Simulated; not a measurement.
Reactions of CH$_{7}$GaSSi, SMILES `[CH3][Ga]([SiH3])[SH]`.

Calculated with an electronic-structure code (gas phase, PBE0-D4/def2-TZVP geometries, no zero-point term in ΔE). CCSD(T)/CBS adds triple-zeta CCSD(T) − MP2 to the extrapolated MP2 energy (def2 sets, frozen cores). Functionals use def2-TZVPP. B3LYP here is the variant with VWN-RPA as its local correlation; programs differ in this. def2 core potentials past Kr. For Br, Ga, Hf, Se outer-core shells are correlated without core-valence functions, which leaves a few kJ/mol of doubt a bond. Scalar relativity is left out up to krypton. Each species was taken in one conformer, which may not be the lowest. Close contacts that the SMILES don't draw, and that count in the energies: H···Hf 2.70 Å in `C[S][Hf]([F])([F])[F]`.

| reaction | ωB97X-V (kJ/mol) | B3LYP-D4 (kJ/mol) | MP2/CBS(def2) (kJ/mol) | PBE-D4 (kJ/mol) |
| --- | --- | --- | --- | --- |
| `[CH3][Ga]([SiH3])[SH]` + `C=NCF` → `C=NC[SiH3]` + `[CH3][Ga]([F])[SH]` | -121 | -119 | -141 | -108 |
| `[CH3][Ga]([SiH3])[SH]` + `CB(C)F` → `CB(C)[SiH3]` + `[CH3][Ga]([F])[SH]` | 97 | 102 | 99 | 102 |
| `[CH3][Ga]([SiH3])[SH]` + `CNCF` → `CN([SiH3])CF` + `[CH3][GaH][SH]` | -20 | -16 | -25 | -2 |
| `[CH3][Ga]([SiH3])[SH]` + `[OH][Ga]([Cl])[Cl]` → `C[O][Ga]([Cl])[Cl]` + `[SiH3][GaH][SH]` | 88 | 87 | 107 | 91 |
| `[CH3][Ga]([SiH3])[SH]` + `[F][Hf]([F])([F])[SH]` → `C[S][Hf]([F])([F])[F]` + `[SiH3][GaH][SH]` | 50 | 52 | 56 | 50 |
| `[CH3][Ga]([SiH3])[SH]` + `C[SiH](N)O` → `C[SiH](N)O[SiH3]` + `[CH3][GaH][SH]` | -87 | -85 | -89 | -62 |
| `[CH3][Ga]([SiH3])[SH]` + `CC[Si]O` → `CC[Si]O[SiH3]` + `[CH3][GaH][SH]` | -72 | -73 | -76 | -47 |
| `[CH3][Ga]([SiH3])[SH]` + `[Cl][Al]([Cl])[Br]` → `[CH3][Ga]([SH])[Br]` + `[SiH3][Al]([Cl])[Cl]` | 18 | 20 | 28 | 17 |
| `[CH3][Ga]([SiH3])[SH]` + `CC[SeH]` → `CC[Se][SiH3]` + `[CH3][GaH][SH]` | -37 | -34 | -47 | -29 |
| `[CH3][Ga]([SiH3])[SH]` + `CN[SiH2]F` → `CN([SiH3])[SiH2]F` + `[CH3][GaH][SH]` | -29 | -25 | -35 | -11 |

Q: Give the CCSD(T)/CBS values in the same order. (Estimate.)

A: Computed: -126, 101, -18, 98, 54, -84, -71, 24, -38, -29 kJ/mol.

Largest T1 diagnostic: 0.016, for `[F][Hf]([F])([F])[SH]`.

Wall-clock times of runs on species here (4 to 14 atoms): PBE-D4/def2-TZVPP single point (25 runs), 1.2 to 5.5 s each on 2 to 4 threads, plus one NVIDIA H100 GPU for one of the runs; B3LYP-D4/def2-TZVPP single point (25 runs), 2 to 11 s each on 2 to 4 threads, plus one NVIDIA H100 GPU for one of the runs; PBE0-D4/def2-TZVP relaxation (25 runs), 10 s to 1.7 min each on 2 to 4 threads, plus one NVIDIA H100 GPU for 2 of the runs; PBE0-D4/def2-TZVP vibrational analysis (20 runs), 45 s to 3.5 min each on 2 to 4 threads. They ran on various AMD EPYC, Arm Neoverse and Intel Xeon processors (where recorded). Some hosts and some GPUs were shared, so the times are rough. The program was a development build.
